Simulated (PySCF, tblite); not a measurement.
Compound: C8H9OP.
Atom-mapped SMILES: `[CH3:1][C:2](=[O:3])[c:4]1[cH:5][cH:6][p:7][cH:8][c:9]1[CH3:10]` (hydrogens: H11, H12, H13 on C1; H14 on C5; H15 on C6; H16 on C8; H17, H18, H19 on C10)

Geometry (GFN2-xTB, Å), atoms numbered from 1 in this order:
```xyz
19
C8H9OP angstrom
C      2.6001   -0.3202    0.1825
C      1.2461   -0.8330   -0.2613
O      1.1152   -1.9675   -0.6630
C      0.1163    0.1305   -0.1779
C      0.3822    1.4800   -0.4230
C     -0.5603    2.4809   -0.4318
P     -2.2476    2.2584   -0.1020
C     -2.2571    0.5496    0.1733
C     -1.1853   -0.3226    0.1071
C     -1.4493   -1.7734    0.3699
H      2.5152    0.3438    1.0385
H      3.2314   -1.1706    0.4297
H      3.0729    0.2176   -0.6381
H      1.4013    1.7602   -0.6533
H     -0.2347    3.4889   -0.6566
H     -3.2260    0.1268    0.4133
H     -1.3363   -2.3420   -0.5512
H     -2.4572   -1.9187    0.7515
H     -0.7366   -2.1794    1.0849
```

Method used: PBE0/pcSseg-1 in PySCF (dipole) on a GFN2-xTB geometry, gas phase.

Masses are those of the commonest isotopes; rigid-rotor values at the optimised geometry. The values belong to one conformer with, in the numbering `[CH3:1][C:2](=[O:3])[c:4]1[cH:5][cH:6][p:7][cH:8][c:9]1[CH3:10]`, C1–C2–C4–C5 34°.

Q: Give the principal moments of inertia and the rotational constants in MHz.

A: Ia = 239.78, Ib = 584.15, Ic = 794.27 u·Å²; 505379 MHz·u·Å²/I gives A = 2108, B = 865.2, C = 636.3 MHz.

Q: Classify the top.

A: An asymmetric top: κ = (2 × 865.2 − 2108 − 636.3)/(2108 − 636.3) = -0.69.

Q: Is it planar, by Δ = Ic − Ia − Ib?

A: Not planar: Δ = Ic − Ia − Ib = -29.66 u·Å². For a rigid frame Δ = −2 Σ m c², so Σ m c² = 14.83 u·Å² lies off the ab plane: 4.62 from hydrogen and 10.21 from heavier atoms. The atom farthest from that plane is 1.43 Å away.

Q: Give the other two planar moments, Paa and Pbb, and the rms extents of the mass along the axes.

A: Paa = Σ m a² = (Ib + Ic − Ia)/2 = 569.32 and Pbb = Σ m b² = (Ia + Ic − Ib)/2 = 224.95 u·Å². With the mass M = 152.04 u, the rms extents √(P/M) along a, b and c are 1.94, 1.22, 0.31 Å.

Q: Which lines would a microwave search look for?

A: The dipole components are |μa| = 0.12 D, |μb| = 1.49 D, |μc| = 1.06 D. The squared components, which scale the intensities, stand as 0.01 : 1.00 : 0.51 (a : b : c). Some lines, for components of 0.1 D or more:

```tsv
type	branch	J(Ka,Kc)	MHz	lower level (cm⁻¹)
a	Q	4(2,2) ← 4(2,3)	405	0.681
c	Q	2(1,2) ← 2(0,2)	1042	0.149
c	Q	1(1,1) ← 1(0,1)	1243	0.050
a	R	3(2,2) ← 2(2,1)	4504	0.331
a	R	3(1,2) ← 2(1,1)	4828	0.207
b	R	4(0,4) ← 3(1,3)	4947	0.322
c	R	3(1,2) ← 2(0,2)	6557	0.149
c	R	2(2,1) ← 1(1,1)	7188	0.092
b	Q	4(4,0) ← 4(3,1)	9437	0.911
b	R	3(3,1) ← 2(2,0)	11278	0.332
```

Q: Estimate the classical rotational partition function at 10 K, 25 K and 100 K.

A: Point group C1, symmetry number σ = 1; q = (√π/σ)·√((kT/h)³/(ABC)), k/h = 20836.6 MHz/K: 4950 at 10 K, 19600 at 25 K, 157000 at 100 K.

Its GFN2-xTB frequencies are all real (lowest 41 cm⁻¹). Constants of a rigid frame at the computed geometry: no zero-point averaging, no centrifugal distortion. A rigid rotor knows nothing of internal rotation, which can split or shift real lines.

Wall-clock times with 19 atoms in the input: PBE0/pcSseg-1 NMR shielding in PySCF, 60 s, on one thread of Intel Xeon Platinum 8488C. The hosts were shared, so the times are rough.
